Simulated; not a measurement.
Question: All-electron atom: Fm+ in [Rn] 5f11.75 7s1.25 (fractional occupations, a model configuration). Calculated with a radial shooting solver on a logarithmic mesh with Libxc functionals: Dirac Kohn-Sham, PBEsol, spin-unpolarised, spherical densities, point nucleus; open shells are shared between the two j in proportion to 2j + 1. Some entries of the table are withheld. Estimate them.

orbital     occ.  eigenvalue (hartree)  <r^2> (bohr^2)  <1/r> (bohr^-1)
1s1/2          2             -5237.926             (1)            144.9
2s1/2          2             -1010.816        0.002965            37.35
2p1/2          2             -976.6653        0.002004            37.15
2p3/2          4             -761.5576        0.003161            25.12
3s1/2          2             -261.8797         0.01929            13.40
3p1/2          2             -246.4725             (2)            13.27
3p3/2          4             -195.8234             (3)            10.07
3d3/2          4             -172.4839             (4)            9.976
3d5/2          6             -162.7702             (5)            9.395
4s1/2          2             -69.99803         0.08796            5.743
4p1/2          2             -62.91501         0.08689            5.619
4p3/2          4             -49.16162          0.1126            4.522
4d3/2          4             -38.23275          0.1096            4.351
4d5/2          6             -35.79630          0.1174            4.146
4f5/2          6             -21.38933          0.1062            3.908
4f7/2          8             -20.71256          0.1098            3.831
5s1/2          2             -16.29096          0.3592            2.606
5p1/2          2             -13.37924          0.3833            2.489
5p3/2          4              -9.80928          0.4979            2.068
5d3/2          4              -5.61376          0.6020            1.848
5d5/2          6              -5.08711          0.6493            1.765
6s1/2          2              -2.49713           1.751            1.080
6p1/2          2              -1.63461           2.195              (6)
6p3/2          4              -1.08748           3.184              (7)
5f5/2    5.03571              -0.52109           1.462            1.238
5f7/2    6.71429              -0.44802           1.595            1.196
7s1/2       1.25              -0.36645           13.19           0.3657

Answer: 
(1) 1s1/2 <r^2> (bohr^2): 0.0002040
(2) 3p1/2 <r^2> (bohr^2): 0.01718
(3) 3p3/2 <r^2> (bohr^2): 0.02322
(4) 3d3/2 <r^2> (bohr^2): 0.01723
(5) 3d5/2 <r^2> (bohr^2): 0.01880
(6) 6p1/2 <1/r> (bohr^-1): 0.9553
(7) 6p3/2 <1/r> (bohr^-1): 0.7692

Timing: the calculation behind this took 0.18 s of wall time on one thread (processor not recorded).
